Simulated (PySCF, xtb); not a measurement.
C₂H₄FNOSi, SMILES O=C=N[SiH2]CF.

GFN2-xTB (xtb) at its own geometry gives an orbital gap of 5.20 eV and a dipole moment of 3.51 D.

Geometry: B3LYP-D3(BJ)/def2-SVP. The structure was generated by enumeration, and PubChem lists no compound with its InChIKey, so it may never have been made. One conformer was computed; it need not be the lowest.

### Question
What does PBE/def2-TZVP (PySCF) give? (The exact figures need the calculation; the answer reports its results.)

### Answer
gap 6.34 eV (levels -7.07 and -0.72 eV), dipole 2.86 D.
